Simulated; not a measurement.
## Ligand exchange: GeH(CH3)3 + CH7FSi2 → GeH(CH3)2(SiH3) + C2H7FSi

Species: GeH(CH3)3, singlet; CH7FSi2 `F[SiH2]C[SiH3]`, singlet; GeH(CH3)2(SiH3), singlet; C2H7FSi `CC[SiH2]F`, singlet. The partners trade CH3 for SiH3: Ge–CH3 and C–SiH3 bonds give way to Ge–SiH3 and C–CH3.

Shapes, held fixed at every level: PBE0-D4/def2-TZVP. Flexible molecules stand in one conformer, not always the lowest. Programs: an electronic-structure code. Electronic energies: no zero-point or thermal term.

| level | kind | ΔE (kJ/mol) | less CCSD(T)/def2-TZVPP |
| --- | --- | --- | --- |
| PBE-D4/def2-TZVPP | GGA | +17.8 | -14.3 |
| r2SCAN-D4/def2-TZVPP | meta-GGA | +27.4 | -4.7 |
| B3LYP-D4/def2-TZVPP | global hybrid | +24.7 | -7.4 |
| wB97M-V/def2-TZVPP | range-separated hybrid | +32.4 | +0.3 |
| B2PLYP/def2-TZVPP | double hybrid | +29.5 | -2.6 |
| MP2/def2-TZVPP | perturbation theory | +38.5 | +6.4 |
| CCSD(T)/def2-TZVPP | coupled cluster or CI | +32.1 | 0.0 |

The highest level, CCSD(T)/def2-TZVPP, gives ΔE = +32.1 kJ/mol; the levels span +17.8 to +38.5. The column of differences is taken from that level and isn't an error. No measured value is set beside it here. Relativity is left out for Ge. Outer-core shells of Ge are correlated, in sets that cover them unevenly.

Timing: 26 timed runs behind this (inputs of 11 to 14 atoms) needed 2 s to 2.8 min of wall time each (median 4.6 s), on 2 to 4 threads of various AMD EPYC, Arm Neoverse and Intel Xeon processors, plus one NVIDIA H100 GPU for 8 of the runs. The hosts and some GPUs were shared with other jobs. The program was a development build.
